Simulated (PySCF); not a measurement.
**Question.** What does the PBE0-D3(BJ)/def2-SVP structure of Ga(H2O)Et3, `C[CH2][Ga](<-[OH2])([CH2]C)[CH2]C` look like in three dimensions?

**Answer.** 
```
atom  x, y, z in Å
Ga1    0.106    0.042   -0.315
O2    -0.010   -0.040    1.921
H3    -0.288   -0.926    2.186
H4    -0.728    0.546    2.193
C5     2.085    0.051   -0.503
C6     2.782   -1.190    0.045
H7     2.472    0.959   -0.008
H8     2.322    0.180   -1.575
H9     3.878   -1.157   -0.079
H10    2.591   -1.318    1.124
H11    2.431   -2.110   -0.450
C12   -0.912    1.756   -0.460
C13   -0.182    2.985    0.077
H14   -1.896    1.643    0.033
H15   -1.156    1.903   -1.528
H16   -0.764    3.917   -0.031
H17    0.063    2.888    1.150
H18    0.778    3.142   -0.440
C19   -0.911   -1.660   -0.576
C20   -2.341   -1.639   -0.043
H21   -0.343   -2.497   -0.129
H22   -0.921   -1.880   -1.659
H23   -2.878   -2.593   -0.191
H24   -2.379   -1.428    1.042
H25   -2.943   -0.851   -0.525
```

Any rigid rotation of these coordinates is as good. Atoms count from 1 in this order. Of the pairs four or more bonds apart, H3···H24 is among the closest relative to their van der Waals radii: 2.44 Å, 101 % of the sum of Bondi's values. Ga1 (gallium bonded to 3 C and O) has angles from 94.2° to 119.8°. All 3 C–C bonds measure 1.525 to 1.527 Å. O2 (oxygen bonded to Ga and 2 H) is pyramidal (angles 108.8°, 107.2° and 105.4°, sum 321.5°, 0.44 Å off the plane of its three neighbours).

Bonds between heavy atoms (Å): Ga1–O2 2.241, Ga1–C5 1.988, Ga1–C12 1.999, Ga1–C19 2.001, C5–C6 1.525, C12–C13 1.527, C19–C20 1.526.

Method used: PBE0-D3(BJ)/def2-SVP geometry optimisation, gas phase (PySCF).

No PBE0-D3(BJ)/def2-SVP frequencies stand behind this structure, so it isn't proved a minimum. The numbers are those of one conformer (C5–Ga1–O2–H -107° and 140°, O2–Ga1–C5–C6 62°, O2–Ga1–C12–C13 69°, O2–Ga1–C19–C20 62°).

Time and hardware: the PBE0-D3(BJ)/def2-SVP geometry optimisation behind this (25 atoms in its input) took 3.1 min on 2 threads of Intel Xeon 6975P-C, with a peak memory of 1.1 GiB. The host was shared with other jobs, which can slow a run.
